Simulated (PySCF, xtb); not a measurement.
CH8FN3Si, SMILES N[Si](N)(N)CF.

GFN2-xTB run with xtb at its own geometry gives an orbital gap of 7.25 eV and a dipole moment of 2.16 D.

Geometry optimised at PBE0-D3(BJ)/def2-SVP. The structure was generated by enumeration, and PubChem lists no compound with its InChIKey, so it may never have been made. Other conformers were not sampled.

Problem. What does PBE/def2-TZVP run with PySCF give? (An estimate is asked for; the answer gives what the named calculation found.)

Solution. gap 5.64 eV (levels -5.65 and -0.01 eV), dipole 1.47 D.
